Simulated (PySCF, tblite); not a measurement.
Isomers of C6H11OP. All values are computed: GFN2-xTB (tblite) harmonic vibrations without scaling, gas phase. Errors from tens to a few hundred cm⁻¹ against measured bands are possible. Modes of hydrogen on phosphorus can be 10 to 20 % off. One conformer each.

Electronic energies: PBE0/pcSseg-1 single points on the GFN2-xTB geometries (PySCF, gas phase).

```
                      SMILES  electronic energy, lowest = 0 (kcal/mol)
          CCC[P@@]1(=O)C=C1C                                      44.6
               CCC1=C(C)P1CO                                      59.2
         CCC1=CC[P@@H](=O)C1                                      10.9
C=C[C@@H]1C[P@H](=O)[C@@H]1C                                      32.6
         CC1=CC[P@](C)(=O)C1                                       0.0
```

How do GFN2-xTB zero-point energies change the relative energies?

```csv
SMILES,ZPE (kcal/mol),of it from modes above 1550 cm⁻¹,electronic (kcal/mol),"with ZPE, lowest = 0 (kcal/mol)",lowest mode (cm⁻¹),rings
CC1=CC[P@](C)(=O)C1,97.2,49.6,0.0,0.0,62,1
CCC1=CC[P@@H](=O)C1,97.6,48.5,10.9,11.3,53,1
C=C[C@@H]1C[P@H](=O)[C@@H]1C,97.2,48.9,32.6,32.6,56,1
CCC[P@@]1(=O)C=C1C,97.1,49.6,44.6,44.6,61,1
CCC1=C(C)P1CO,96.8,50.4,59.2,58.9,13,1
```

The zero-point energies span 0.8 kcal/mol, from `CCC1=C(C)P1CO` to `CCC1=CC[P@@H](=O)C1`. The order is unchanged.

And how do the electronic energies of GFN2-xTB itself compare?

`CC1=CC[P@](C)(=O)C1` 0.0; `CCC1=CC[P@@H](=O)C1` 2.7; `C=C[C@@H]1C[P@H](=O)[C@@H]1C` 24.6; `CCC[P@@]1(=O)C=C1C` 55.4; `CCC1=C(C)P1CO` 78.0 kcal/mol, lowest = 0. Against the energies above, taken from the same isomer `CC1=CC[P@](C)(=O)C1`, the largest difference is 18.8 kcal/mol.

What do entropy and thermal enthalpy add at 298.15 K and 1 bar (rigid rotor, harmonic oscillator, one conformer each)?

| SMILES | point group | symmetry number | S (cal/(mol K)) | H − H(0) (kcal/mol) | ZPE + H − H(0) − TS (kcal/mol) |
| --- | --- | --- | --- | --- | --- |
| CC1=CC[P@](C)(=O)C1 | C1 | 1 | 93.9 | 6.56 | 75.7 |
| CCC1=CC[P@@H](=O)C1 | C1 | 1 | 93.0 | 6.22 | 76.1 |
| C=C[C@@H]1C[P@H](=O)[C@@H]1C | C1 | 1 | 93.6 | 6.36 | 75.6 |
| CCC[P@@]1(=O)C=C1C | C1 | 1 | 98.7 | 7.05 | 74.8 |

Not tabulated: `CCC1=C(C)P1CO` (lowest mode only 13 cm⁻¹).

Wall times with 19 atoms in the input, where recorded: PBE0/pcSseg-1 NMR shielding in PySCF (5 runs), 34 s to 1.7 min each. They ran on one thread of various Arm Neoverse and Intel Xeon processors (where recorded). Some hosts were shared with other jobs.
